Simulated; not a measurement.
Reactions of C₂H₅BBrF, SMILES `CB(Br)CF`.

Program: an electronic-structure code. Geometries: PBE0-D4/def2-TZVP. ΔE: electronic, gas phase. CCSD(T)/CBS is the MP2 limit (def2-TZVPP, def2-QZVPP) plus CCSD(T) − MP2 in def2-TZVPP, frozen cores. This one scheme is used for every species, atoms too. DFT in def2-TZVPP. B3LYP here is the variant with VWN-RPA as its local correlation; programs differ in this. No spin–orbit coupling; open shells (•) take unrestricted orbitals. Spin–orbit coupling would lower the free atoms: a little for B, C, F; clearly for Br. For Br outer-core shells are correlated without core-valence functions, so the limit isn't a true one: a few kJ/mol of doubt a bond, and 10 to 20 or more in all where bonds break to atoms. Scalar relativity is left out up to krypton. One conformer a species, not always the lowest.

```csv
reaction,PBE0-D4 (kcal/mol),B3LYP-D4 (kcal/mol),CCSD/CBS(def2) (kcal/mol),CCSD(T)/CBS(def2) (kcal/mol)
`CB(Br)CF` + SiH₄ → `CB([SiH3])CF` + HBr,25.4,26.2,27.2,27.3
`CB(Br)CF` + H₂O → `CB(O)Br` + `CF`,-32.3,-33.6,-32.3,-32.1
`CB(Br)CF` → B• + Br• + 2 C• + F• + 5 H•,910.4,902.3,888.9,901.5
`CB(Br)CF` → `C[B]Br`• + `[CH2]F`•,101.8,100.7,103.8,105.6
`CB(Br)CF` + HCl → `CB(Cl)CF` + HBr,-2.0,-2.5,-1.3,-1.2
`CB(Br)CF` + NH₃ → `CB(N)Br` + `CF`,-30.0,-30.7,-30.2,-30.0
`CB(Br)CF` + HCl → `CB(Cl)Br` + `CF`,-19.6,-19.6,-19.2,-19.6
`CB(Br)CF` + H₂S → `CB(S)Br` + `CF`,-18.4,-17.8,-17.5,-18.1
`CB(Br)CF` + CH₃OH → `COB(C)Br` + `CF`,-32.9,-34.6,-33.8,-34.0
`CB(Br)CF` + CH₃SH → `CSB(C)Br` + `CF`,-21.3,-20.8,-20.4,-21.5
```

Largest T1 diagnostic: 0.015, for `[CH2]F`•.

Wall times of runs on species here (2 to 13 atoms): PBE0-D4/def2-TZVPP single point (20 runs), 0.2 to 5.5 s each; MP2/def2-QZVPP single point (8 runs), 12 to 47 s each. They ran on 2 to 4 threads of various AMD EPYC, Arm Neoverse and Intel Xeon processors (where recorded). Some hosts were shared with other jobs. The program was a development build.
